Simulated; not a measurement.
Task: Coulomb parameter of the 6d shell of neutral lawrencium in the model configuration [Rn] 5f14 6d1 7s1 7p1, as a second difference U = [E(n + 0.5) + E(n - 0.5) - 2 E(n)] / (0.5)^2 with all orbitals relaxed. "Bare": the charge of the atom changes with n. "Screened": the 7s shell takes up the change at fixed total charge, which measures U(6d,6d) + U(7s,7s) - 2 U(6d,7s). Method: scalar-relativistic Kohn-Sham, r2SCAN, spin-unpolarised, spherical densities, finite nucleus; meta-GGA in the generalised Kohn-Sham scheme; Fermi nuclear charge, rms radius 5.95 fm (estimated from 0.836 A^(1/3) + 0.57 fm); computed with a radial shooting solver on a logarithmic mesh with Libxc functionals. Estimate both.

Result: U(bare) = 5.588 eV, U(screened by 7s) = -0.127 eV, against the Slater integral F0(6d,6d) = 8.260 eV with frozen orbitals. The step up makes a negative ion, whose loosely bound charge lowers the bare value.

Cost: 5 timed runs behind this needed 0.25 to 0.26 s of wall time each (median 0.26 s), on one thread (processor not recorded).
